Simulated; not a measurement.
Program: an electronic-structure code. Geometries: PBE0-D4/def2-TZVP. ΔE: electronic, gas phase. CBS: MP2 limit from def2 TZ/QZ plus the TZ coupled-cluster correction, frozen cores. Functionals use def2-TZVPP. B3LYP here is the variant with VWN-RPA as its local correlation; programs differ in this. Each species was taken in one conformer, which may not be the lowest.

Reaction (ligand exchange at the Si–O bond): `CCO[SiH2]OC` + silanol → `CO[SiH2]O[SiH3]` + ethanol

`CCO[SiH2]OC`:

Z-matrix (Å, degrees):
```
C
C 1 1.508
H 1 1.093 2 110.4
H 1 1.092 2 110.6 3 120.1
H 1 1.092 2 110.5 3 -120.0
O 2 1.417 1 109.5 3 179.0
H 2 1.098 1 110.3 3 -59.8
H 2 1.097 1 110.4 3 58.5
Si 6 1.636 2 123.7 1 161.0
O 9 1.637 6 113.7 2 67.0
H 9 1.483 6 110.5 2 -49.9
H 9 1.483 6 104.5 2 -172.6
C 10 1.409 9 123.4 6 66.1
H 13 1.097 10 111.7 9 45.9
H 13 1.095 10 111.2 9 -75.3
H 13 1.091 10 108.4 9 165.3
```

`O[SiH3]`:

```xyz
6

O    -0.029   -0.815   -0.989
Si   -0.158    0.254    0.259
H     0.835   -1.181   -1.177
H     0.246   -0.362    1.553
H    -1.585    0.646    0.313
H     0.690    1.458    0.041
```

`CO[SiH2]O[SiH3]`:

```xyz
13

C     0.908    1.458   -1.349
O     0.948    1.252    0.046
Si    1.088   -0.216    0.745
O    -0.230   -1.146    0.494
Si   -1.853   -1.231    0.682
H     1.116    2.511   -1.547
H     1.658    0.851   -1.870
H    -0.080    1.215   -1.753
H     1.256    0.051    2.190
H     2.231   -0.956    0.156
H    -2.263   -2.651    0.563
H    -2.252   -0.707    2.015
H    -2.527   -0.432   -0.374
```

`CCO`:

Z-matrix (Å, degrees):
```
C
C 1 1.513
H 1 1.092 2 110.6
H 1 1.093 2 110.8 3 120.4
H 1 1.095 2 111.1 3 -120.1
O 2 1.413 1 112.9 3 56.8
H 2 1.099 1 110.2 3 -178.8
H 2 1.093 1 110.3 3 -60.9
H 6 0.961 2 108.2 1 58.8
```

Q: Is it downhill or uphill in electronic energy at CCSD(T)/CBS, and by how much? (Estimate.)

A: The calculation gave: Downhill: ΔE = -3.9 kcal/mol.

Q: What do these levels give: PBE-D4, B3LYP-D4, PBE-QIDH, BLYP, MP2/CBS(def2), CCSD/CBS(def2)? (Best estimate.)

A: the program gave: PBE-D4 -3.2, B3LYP-D4 -3.9, PBE-QIDH -3.8, BLYP -3.4, MP2/CBS(def2) -3.6, CCSD/CBS(def2) -4.2 kcal/mol.

Largest T1 diagnostic among the species: 0.011.

In def2-TZVPP, CCSD(T) changes the Hartree–Fock value by +1.5 kcal/mol (the triples alone add +0.3 kcal/mol) and MP2 changes it by +1.8 kcal/mol. Leaving LDA and LC-ωPBE aside and taking each functional with its dispersion term where it has one, the values, not all of them listed here, spread over 1.5 kcal/mol, from BHLYP-D4 to revPBE-D4.

Wall times of runs on species here (6 to 16 atoms): revPBE-D4/def2-TZVPP single point (4 runs), 0.8 to 2.7 s each on 2 to 4 threads, plus one NVIDIA H100 GPU for one of the runs; PBE0-D4/def2-TZVPP single point (4 runs), 1 to 4 s each on 2 to 4 threads, plus one NVIDIA H100 GPU for one of the runs; LC-wPBE/def2-TZVPP single point, 5.5 s on one NVIDIA H100 GPU, with 3 threads; PBE0-D4/def2-TZVP vibrational analysis (4 runs), 22 s to 3.3 min each on 2 to 4 threads, plus one NVIDIA H100 GPU for one of the runs. The processor was Arm Neoverse V1 (where recorded). Some hosts and some GPUs were shared, so the times are rough. The program was a development build.
